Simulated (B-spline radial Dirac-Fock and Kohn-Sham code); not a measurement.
**Cf⁴⁺: scattering cross sections and density moments**

System: californium as Cf⁴⁺, configuration [Rn] 5f8, inside a Watson sphere of charge -4 and radius 1.8 Å (a model of the Madelung potential; inside it an electron's potential energy is raised by 32.0 eV).

The run's input, task.json:

```json
{"items": [{
  "Z": 98,
  "q": 4,
  "cfg": [[1, 0, 2], [2, 0, 2], [2, 1, 6], [3, 0, 2], [3, 1, 6], [3, 2, 10], [4, 0, 2], [4, 1, 6], [4, 2, 10], [4, 3, 14], [5, 0, 2], [5, 1, 6], [5, 2, 10], [5, 3, 8], [6, 0, 2], [6, 1, 6]],
  "A": 251,
  "rrms": 5.8435,
  "watson": [-4, 1.8],
  "do": ["scatter"],
  "s": [0.0, 0.04, 0.05, 0.06, 0.07, 0.09, 0.11, 0.13, 0.16, 0.19, 0.23, 0.28, 0.34, 0.42, 0.5, 0.61, 0.74, 0.9, 1.09, 1.32, 1.61, 1.95, 2.36],
  "pz": [0, 0.1, 0.14, 0.2, 0.29, 0.41, 0.58, 0.83, 1.2, 1.7, 2.4, 3.4, 4.8, 6.9, 9.8, 14.0, 20.0, 28.0, 40.0, 57.0, 82.0],
  "hv_scatter": [1000, 5000, 8047.8, 10000, 30000, 200000, 500000, 1000000]
}]}
```

Command: `python xray_run.py task.json out`

Model: Dirac-Fock orbitals of the configuration average with a finite nucleus. Program: a radial atomic solver.

| Property | Result |
| --- | --- |
| Sum of ⟨r⟩ | 46.22 bohr |
| Sum of ⟨r²⟩ | 45.33 bohr² |
| Sum of ⟨1/r⟩ | 883.18 per bohr |
| Langevin diamagnetic susceptibility | -35.9 × 10⁻⁶ cm³/mol |
| Lamb shielding (α²/3)Σ⟨1/r⟩ | 15680 ppm |

Coherent scattering is the Thomson cross section weighted by f₀², without anomalous dispersion; incoherent scattering is Klein-Nishina weighted by S. The Lamb formula is the non-relativistic shielding expression. Electron correlation is left out.

```
hν (keV)  coherent (b)  incoherent (b)  incoherent per electron (b)
       1          5747          0.7209                      0.00767
       5          3998           8.153                       0.0867
  8.0478          2951           12.96                        0.138
      10          2485           15.55                        0.165
      30         733.5           30.08                        0.320
     200         35.74           34.71                        0.369
     500         6.713           26.30                        0.280
    1000         1.790           19.58                        0.208
```

Incoherent scattering overtakes coherent scattering between 200 and 500 keV.

Values without a named source are computed, but for edge energies of neutral atoms, which are taken from tables.
